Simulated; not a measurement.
The numbers below are computed, except where a source is named.
Task: The mean radii <r> (bohr) of the occupied orbitals of an atom or ion are listed with their occupations. Code: a radial shooting solver on a logarithmic mesh with Libxc functionals. Model: scalar-relativistic Kohn-Sham, PBEsol, spin-unpolarised, spherical densities, finite nucleus; Fermi nuclear charge, rms radius of each element as measured or else 0.836 A^(1/3) + 0.57 fm.

orbital  occ.       <r>
1s          2  0.009985
2s          2   0.04191
2p          6   0.04206
3s          2    0.1093
3p          6    0.1187
3d         10    0.1095
4s          2    0.2333
4p          6    0.2612
4d         10    0.2698
4f         14    0.2564
5s          2    0.4613
5p          6    0.5331
5d         10    0.6027
6s          2    0.9509
5f         14    0.7302
6p          6     1.198
6d         10     1.795

Name the element and its charge.

Result: Z = 111, roentgenium, charge +1: Rg+ in [Rn] 5f14 6d10. The 1s radius gives Z: for a bare nucleus <r> = (2 gamma + 1)/(2Z) with gamma = sqrt(1 - (Z/c)^2), 0.009788 bohr for Z = 111, and screening makes it slightly larger (0.009985 here). The occupations add up to 110, and the charge is Z minus that.

Cost: the calculation behind this took 0.14 s of wall time on one thread (processor not recorded).
